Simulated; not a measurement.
Problem. All-electron atom: Rn V in [Hg] 6p2 (the NIST ground configuration). Calculated with a radial shooting solver on a logarithmic mesh with Libxc functionals: Dirac Kohn-Sham, PBE, spin-unpolarised, spherical densities, finite nucleus; open shells fill j = l - 1/2 first; Fermi nuclear charge, rms radius 5.6915 fm. Some entries of the table are withheld. Estimate them.

orbital,occ.,eigenvalue (eV),<r^2> (bohr^2),<1/r> (bohr^-1)
1s1/2,2,-98398.37,(1),109.2
2s1/2,2,-17937.12,0.004698,27.24
2p1/2,2,-17269.15,0.003278,27.20
2p3/2,4,-14518.69,0.004452,21.08
3s1/2,2,(2),0.03039,9.968
3p1/2,2,-4125.396,0.02747,9.882
3p3/2,4,-3503.324,0.03371,8.274
3d3/2,4,-3004.171,0.02553,8.175
3d5/2,6,-2873.915,0.02721,7.830
4s1/2,2,-1088.561,0.1436,4.253
4p1/2,2,-953.5653,0.1446,4.145
4p3/2,4,-797.1961,0.1741,3.590
4d3/2,4,-577.8633,0.1776,3.401
4d5/2,6,-548.7235,0.1875,3.280
4f5/2,6,-262.4487,0.1936,2.975
4f7/2,8,-255.4046,0.1990,2.929
5s1/2,2,-243.0675,0.6625,1.822
5p1/2,2,-194.0745,0.7394,1.706
5p3/2,4,-161.3333,0.8990,1.503
5d3/2,4,(3),1.255,1.257
5d5/2,6,(4),1.335,1.213
6s1/2,2,-60.9840,3.413,0.7473
6p1/2,2,-47.9105,4.294,0.6601
6p3/2,0,-42.6842,5.172,0.5932

Solution. 
(1) 1s1/2 <r^2> (bohr^2): 0.0003154
(2) 3s1/2 eigenvalue (eV): -4430.688
(3) 5d3/2 eigenvalue (eV): -90.7942
(4) 5d5/2 eigenvalue (eV): -86.3114

Timing: the calculation behind this needed 0.18 s on one thread (processor not recorded).
